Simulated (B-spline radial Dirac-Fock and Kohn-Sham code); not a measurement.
**Sg⁴⁺ 5d3/2: cross section and angular parameters**

System: seaborgium as Sg⁴⁺, configuration [Rn] 5f14 6d2 (predicted ground configuration); threshold 260.1 eV (orbital energy of the model). These are calculated numbers from a radial atomic solver; the model is Dirac-Hartree-Slater photoionisation with a Latter tail; cross sections with all multipoles, angular parameters from the dipole term and its interference with E2.

```
hν (eV)  σ (kb)       β       γ       δ
    300     201   1.005  -0.822   0.085
    328     143   0.839  -0.976   0.190
    400    93.4  -0.403   0.364  -0.065
    422    89.9  -0.660   0.325  -0.069
    561    90.2  -0.826  -0.161   0.087
    724    89.4  -0.358  -0.037   0.123
    770    87.8  -0.244   0.016   0.118
    805    86.4  -0.163   0.054   0.112
   1130    68.6   0.356   0.236   0.056
   1470    51.5   0.656   0.223   0.019
 1486.9    50.8   0.668   0.220   0.018
   1790    39.6   0.837   0.156   0.004
   2000    33.6   0.924   0.109   0.000
   3840    10.5   1.285  -0.043   0.022
   3920    10.1   1.293  -0.041   0.023
   4000    9.65   1.300  -0.037   0.025
   5150    5.63   1.379   0.053   0.045
   7100    2.66   1.441   0.312   0.073
   7470    2.35   1.448   0.367   0.078
   8240       ?       ?       ?       ?
  12000   0.680   1.466   1.052   0.122
  13300   0.511   1.461   1.238   0.133
```

Task: Give the values at 8240 eV.

Result: σ = 1.84 kb, β = 1.458, γ = 0.484, δ = 0.086.
